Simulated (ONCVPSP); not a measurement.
## Logarithmic derivatives: scandium (Sc), ONCV

```
Element                 : scandium
Generator               : ONCVPSP 4.0.1
Type                    : optimised norm-conserving Vanderbilt (ONCV)
Functional              : PBE
Relativity              : scalar-relativistic
Frozen core             : [Ne]
Valence charge          : 11
Reference configuration : 3s2 3p6 3d1 4s1.75 4p0.25
Partial waves           : 3s+4s: rc 1.45 bohr, ncon 5, nbas 8, qcut 10.4 1/bohr, 3 projectors, debl 2.3 Ha; 3p+4p: rc 2.35 bohr, ncon 3, nbas 7, qcut 4.8 1/bohr, 2 projectors; 3d: rc 2.85 bohr, ncon 4, nbas 9, qcut 5.7 1/bohr, 2 projectors, debl 2.5 Ha
Local potential         : polynomial inside 1.05 bohr (lpopt 1, dvloc0 3 Ha)
Core correction         : Teter function, parameters optimised by the program
```

The phase is arctan(r·R′/R) of the radial function R(r), unwrapped; energies in Ha, scanned from -4 to 5 Ha. A pole is an energy at which the radial function vanishes at the test radius. The pseudo phase is shifted by a multiple of π to meet the all-electron one at the reference energy, and phase errors are pseudo minus all-electron; the curves can meet again beyond the range given. Levels narrower than the energy grid can be missing from the lists of poles.

```json
{"channel": "s", "radius (bohr)": "1.47", "reference energy (Ha)": "-0.16", "poles, all-electron": "-0.93", "poles, pseudo": "-0.93", "unbroken range about the reference energy with phases within 0.05 rad": "the whole range", "phase error 1 Ha above the reference energy (rad)": "+0.000"}
{"channel": "p", "radius (bohr)": "2.39", "reference energy (Ha)": "-0.06", "poles, all-electron": "-1.16, 2.38", "poles, pseudo": "-1.16, 2.68", "unbroken range about the reference energy with phases within 0.05 rad": "below 3.0", "phase error 1 Ha above the reference energy (rad)": "+0.013"}
{"channel": "d", "radius (bohr)": "2.89", "reference energy (Ha)": "-0.13", "poles, all-electron": "-0.01, 1.88", "poles, pseudo": "-0.01, 1.89", "unbroken range about the reference energy with phases within 0.05 rad": "below 0.4", "phase error 1 Ha above the reference energy (rad)": "+0.061"}
```

Phases in the s channel:

| E (Ha) | all-electron | pseudo |
| --- | --- | --- |
| -3.98 | 0.931 | 0.931 |
| -3.50 | 0.658 | 0.658 |
| -3.02 | 0.031 | 0.031 |
| -2.54 | -0.800 | -0.800 |
| -2.06 | -1.229 | -1.229 |
| -1.58 | -1.426 | -1.426 |
| -1.10 | -1.540 | -1.540 |
| -0.62 | -1.619 | -1.619 |
| -0.14 | -1.685 | -1.685 |
| 0.34 | -1.747 | -1.747 |
| 0.82 | -1.814 | -1.814 |
| 1.30 | -1.896 | -1.896 |
| 1.78 | -2.009 | -2.009 |
| 2.26 | -2.186 | -2.186 |
| 2.74 | -2.499 | -2.499 |
| 3.22 | -3.045 | -3.044 |
| 3.70 | -3.655 | -3.655 |
| 4.18 | -4.040 | -4.040 |
| 4.66 | -4.249 | -4.249 |

The ONCVPSP run behind this took 6.8 s of wall time on one thread (processor not recorded).
